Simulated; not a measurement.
Values are calculated unless marked as measured or tabulated.
Species: Hs4+. Configuration: [Rn] 5f14 6d4.

Level of theory: scalar-relativistic Kohn-Sham, r2SCAN, spin-polarised, spherical densities, finite nucleus; open shells are filled with parallel spins first (spin-orbit coupling, left out, can overturn this in heavy ions); meta-GGA in the generalised Kohn-Sham scheme; Fermi nuclear charge, rms radius 5.97 fm (estimated from 0.836 A^(1/3) + 0.57 fm) (a radial shooting solver on a logarithmic mesh with Libxc functionals).

Energy parts (hartree):
| part | energy |
|---|---|
| total | -42527.1572 |
| kinetic | 54624.6328 |
| electron-nucleus | -111688.1271 |
| Hartree | 15171.1976 |
| exchange-correlation | -634.8605 |

Orbitals (lengths in bohr, moments of r in powers of bohr; r(max) is where P^2 peaks):
\begin{tabular}{lrrrr}
orbital & occ. & eigenvalue (hartree) & r(max) & <r> \\ \hline
1s up & 1 & -6407.043 & 0.005801 & 0.01051 \\
1s down & 1 & -6407.044 & 0.005801 & 0.01051 \\
2s up & 1 & -1283.989 & 0.03681 & 0.04407 \\
2s down & 1 & -1283.981 & 0.03681 & 0.04407 \\
2p up & 3 & -989.5324 & 0.03346 & 0.04358 \\
2p down & 3 & -989.5257 & 0.03346 & 0.04358 \\
3s up & 1 & -342.2456 & 0.1059 & 0.1146 \\
3s down & 1 & -342.2449 & 0.1059 & 0.1146 \\
3p up & 3 & -263.0416 & 0.1132 & 0.1231 \\
3p down & 3 & -263.0407 & 0.1132 & 0.1231 \\
3d up & 5 & -210.9849 & 0.09364 & 0.1133 \\
3d down & 5 & -210.9808 & 0.09364 & 0.1133 \\
4s up & 1 & -97.00385 & 0.2348 & 0.2448 \\
4s down & 1 & -96.99939 & 0.2348 & 0.2448 \\
4p up & 3 & -71.27952 & 0.2595 & 0.2716 \\
4p down & 3 & -71.27665 & 0.2595 & 0.2716 \\
4d up & 5 & -51.35868 & 0.2621 & 0.2806 \\
4d down & 5 & -51.35439 & 0.2621 & 0.2806 \\
4f up & 7 & -32.32441 & 0.2222 & 0.2679 \\
4f down & 7 & -32.31980 & 0.2223 & 0.2679 \\
5s up & 1 & -25.27320 & 0.4718 & 0.4891 \\
5s down & 1 & -25.25832 & 0.4718 & 0.4892 \\
5p up & 3 & -16.87874 & 0.5351 & 0.5608 \\
5p down & 3 & -16.86713 & 0.5352 & 0.5610 \\
5d up & 5 & -9.75328 & 0.5901 & 0.6370 \\
5d down & 5 & -9.74417 & 0.5903 & 0.6369 \\
5f up & 7 & -3.19492 & 0.6683 & 0.8009 \\
5f down & 7 & -3.17224 & 0.6680 & 0.7939 \\
6s up & 1 & -5.50366 & 0.9568 & 1.030 \\
6s down & 1 & -5.45790 & 0.9533 & 1.021 \\
6p up & 3 & -3.37565 & 1.162 & 1.283 \\
6p down & 3 & -3.26899 & 1.151 & 1.262 \\
6d up & 4 & -1.68421 & 1.516 & 1.742 \\
6d down & 0 & -1.52128 & 1.487 & 1.735 \\
\end{tabular}

The highest occupied level is 6d up at -45.830 eV. The density falls to 0.001 e/bohr^3 at r = 3.38 bohr. For comparison, the ionisation energy in NIST's Atomic Spectra Database is 51.2 eV (semi-empirical). In exact Kohn-Sham theory the highest level is minus the ionisation energy, but local and semilocal functionals leave it too shallow, through self-interaction and a potential that decays too fast; potentials with the right tail come closer. Summed over all electrons, <r^2> = 47.59 bohr^2, which gives a Langevin (diamagnetic) susceptibility term of -37.7 x 10^-6 cm^3/mol. The spin density at the nucleus is -218.2 e/bohr^3 (1s -0.2, 2s -16.5, 3s 8.4, 4s 17.7, 5s 0.3, 6s -227.9). Spin moment in Bohr magnetons: 4. The electron density at the nucleus is 2.819e+07 e/bohr^3 (large components only).

Timing: the run behind this took 0.32 s (wall time) on one thread (processor not recorded).
